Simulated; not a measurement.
Results of the Gaussian-basis code of the program.

A structure relaxed at PBE0-D4/def2-TZVP, charge 0, multiplicity 1:

```tsv
atom	x (Å)	y (Å)	z (Å)
C1	1.1039	0.9031	-0.7189
C2	0.1542	0.0563	0.1190
C3	0.8430	-1.2074	0.6188
C4	-0.4210	0.8615	1.2773
Ge5	-1.3432	-0.4906	-1.0363
Cl6	-2.4107	1.2007	-1.8068
Cl7	-0.6710	-1.6321	-2.7212
Cl8	-2.7607	-1.7022	0.0202
H9	1.9460	1.2195	-0.0940
H10	0.6172	1.8031	-1.1018
H11	1.5092	0.3441	-1.5653
H12	0.1677	-1.8348	1.2051
H13	1.6815	-0.9255	1.2647
H14	1.2427	-1.8059	-0.2030
H15	0.3970	1.1766	1.9342
H16	-1.1200	0.2726	1.8756
H17	-0.9359	1.7611	0.9322
```

**Question.** Give its formula and SMILES.

**Answer.** C4H9Cl3Ge, `C[C](C)(C)[Ge]([Cl])([Cl])[Cl]`.

**Question.** Point group (tolerance 0.08 Å, 0.16 Å for H)?

**Answer.** C3v.

**Question.** Summarise the bond lengths by kind.

**Answer.** 3 × C–C 1.523 Å; 9 × C–H 1.092 to 1.095 Å; 1 × C–Ge 1.969 Å; 3 × Cl–Ge 2.143 Å.

Wall-clock time of a run on this molecule (17 atoms): PBE0-D4/def2-TZVP relaxation, 12 s. It ran on one NVIDIA H100 GPU, with 4 threads of AMD EPYC 7R13. The host and GPU were shared with other jobs. The program was a development build.
